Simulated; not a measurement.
`[OH][Zn][SH]` + H₂S → `[SH][Zn][SH]` + H₂O  (ligand exchange at a Zn–O bond)

Computed with an electronic-structure code on PBE0-D4/def2-TZVP structures; ΔE is electronic, products minus reactants. CCSD(T)/CBS adds triple-zeta CCSD(T) − MP2 to the extrapolated MP2 energy (def2 sets, frozen cores). This one scheme is used for every species. Functionals use def2-TZVPP. Scalar relativity is left out up to krypton. Each species was taken in one conformer, which may not be the lowest.

`[OH][Zn][SH]`:

```xyz
5

O    -0.569   -0.510   -1.716
Zn   -0.274   -0.103   -0.015
S    -0.038    0.468    2.043
H    -0.038   -1.225   -2.070
H     0.918    1.370    1.757
```

H₂S:

Cartesian coordinates in Å:
```
S 0.343 -0.228 0.463
H -0.886 -0.496 -0.002
H 0.543 0.724 -0.461
```

`[SH][Zn][SH]`:

```xyz
5

S     1.953    0.993   -0.130
Zn   -0.099    0.341    0.065
S    -2.162   -0.270    0.267
H     2.149    0.260   -1.240
H    -1.842   -1.324    1.039
```

H₂O:

Z-matrix (Å, degrees):
```
O
H 1 0.960
H 1 0.960 2 105.1
```

CCSD(T)/CBS gives -14.4 kcal/mol.

**Question.** Another level gave -14.2 kcal/mol. Which?
A. r2SCAN0-D4/def2-TZVPP
B. RPA@PBE/def2-TZVPP
C. CAM-B3LYP-D4/def2-TZVPP
D. PBE-D4/def2-TZVPP

**Answer.** D. PBE-D4 -14.2, CAM-B3LYP-D4 -12.7, r2SCAN0-D4 -15.6, RPA@PBE/def2-TZVPP -11.2 kcal/mol.

Largest T1 diagnostic among the species: 0.016.

From PBE to PBE0 (25 % exact exchange), in def2-TZVPP and without D4, ΔE moves by −1.6 kcal/mol. At CCSD(T), def2-SVP lies +2.1 kcal/mol from the extrapolated value and def2-TZVPP +1.3 kcal/mol.

Wall times of runs on species here (3 to 5 atoms): CCSD(T)/def2-SVP single point (2 runs), 0.15 s each; PBE0-D4/def2-TZVPP single point (4 runs), 0.2 to 5 s each; B3LYP-D4/def2-TZVPP single point (4 runs), 0.25 to 9.5 s each; PBE0-D4/def2-TZVP vibrational analysis (4 runs), 0.8 s to 2.1 min each. They ran on 2 threads of AMD EPYC 7R13 (where recorded). Some hosts were shared, so the times are rough. The program was a development build.
